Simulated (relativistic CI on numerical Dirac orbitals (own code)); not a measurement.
**What each ingredient does to the levels of Rn39+**

Base calculation: Dirac-Coulomb-Breit CI, KLI orbitals optimised for each configuration, QED by a radiative potential, unscaled Slater integrals.

CI space (outside the closed core [Ar] 3d10): 4s2 4p6 4d10 4f, 4s2 4p6 4d9 4f2, 4s2 4p6 4d10 5s, 4s2 4p5 4d10 4f2, 4s2 4p6 4d10 5p, 4s 4p6 4d10 4f2, 4s2 4p4 4d10 4f3, 4s2 4p6 4d10 5d, 4s2 4p6 4d9 4f 5s, 4s2 4p6 4d8 4f2 5s, 4s2 4p6 4d10 5f, 4s2 4p6 4d9 5s2, 4s2 4p6 4d9 4f 5p, 4p6 4d10 4f3, 4s2 4p6 4d9 5s 5p, 4s2 4p6 4d10 5g. Levels of other configurations are missing.

The lowest level and the first level of each name with at least 55 % of one term (blank where a level has no safe partner in the second run):

```csv
Level,Base (cm⁻¹),Shift (cm⁻¹)
4s2 4p6 4d10 4f 2F°_5/2,0,0
4s2 4p6 4d10 4f 2F°_7/2,81256,-8
4s2 4p6 4d9 4f2 4F_3/2,2039351,-5856
4s2 4p6 4d9 4f2 4P_1/2,2142152,-5222
4s2 4p6 4d9 4f2 4K_15/2,2146502,-6411
4s2 4p6 4d9 4f2 4K_17/2,2178761,-6408
4s2 4p6 4d9 4f2 2D_3/2,2195520,-5589
4s2 4p6 4d9 4f2 2L_17/2,2238106,-6405
4s2 4p6 4d9 4f2 4I_15/2,2241731,-6401
4s2 4p6 4d9 4f2 2K_15/2,2307377,-6396
```

At this charge energies of transitions that change n are usually good to better than 1 %, and those within a shell (Δn = 0) to a few per cent.

(1) One thing was changed in a second run, which moved the levels as shown. Which?
A. Breit term removed
B. only the first 3 configurations
C. one mean potential for all configurations
D. QED terms removed

## Answers

(1) B. Only the first 3 configurations. With fewer configurations the levels that remain lose their mixing partners.

LS names give the leading component of a level, which can be under half, so a name can repeat, a term be missing and a line seem to break the LS rules.

Of two timed runs behind this, the shorter needed 0.13 s of wall time and the longer 1.2 s, on one thread (processor not recorded).
